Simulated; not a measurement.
The numbers below are computed, except where a source is named.
All-electron atom: Cr V in [Ne] 3s2 3p5.75 3d2 4p0.25 (fractional occupations, a model configuration).

Level of theory: non-relativistic Kohn-Sham, OLYP, spin-polarised, spherical densities, point nucleus; open shells are filled with parallel spins first (a radial shooting solver on a logarithmic mesh with Libxc functionals).

Energy parts (eV):
| part | energy |
|---|---|
| total | -28303.119 |
| kinetic | 28282.859 |
| electron-nucleus | -65981.433 |
| Hartree | 10672.403 |
| exchange-correlation | -1276.947 |

Orbitals (lengths in bohr, moments of r in powers of bohr):
| orbital | occ. | eigenvalue (eV) | <r^2> | <1/r> |
|---|---|---|---|---|
| 1s up | 1 | -5898.838 | 0.005529 | 23.52 |
| 1s down | 1 | -5898.710 | 0.005529 | 23.52 |
| 2s up | 1 | -726.2528 | 0.1034 | 4.981 |
| 2s down | 1 | -724.9413 | 0.1029 | 4.990 |
| 2p up | 3 | -627.2839 | 0.08370 | 4.923 |
| 2p down | 3 | -626.2265 | 0.08332 | 4.931 |
| 3s up | 1 | -135.8130 | 0.8803 | 1.606 |
| 3s down | 1 | -132.4271 | 0.8883 | 1.596 |
| 3p up | 3 | -107.5189 | 0.9642 | 1.501 |
| 3p down | 2.75 | -104.1641 | 0.9804 | 1.489 |
| 3d up | 2 | -62.1772 | 1.193 | 1.266 |
| 3d down | 0 | -58.9822 | 1.274 | 1.242 |
| 4s down | 0 | -42.0378 | 5.583 | 0.5923 |
| 4s up | 0 | -41.5445 | 5.566 | 0.6037 |
| 4p up | 0.25 | -34.3949 | 6.855 | 0.5413 |
| 4d up | 0 | -24.0647 | 10.64 | 0.4332 |

The highest occupied level is 4p up at -34.395 eV. The configuration is held as typed, so some empty levels lie below it. Summed over all electrons, <r^2> = 12.18 bohr^2, which gives a Langevin (diamagnetic) susceptibility term of -9.64 x 10^-6 cm^3/mol.

The run behind this took 0.18 s of wall time on one thread (processor not recorded).
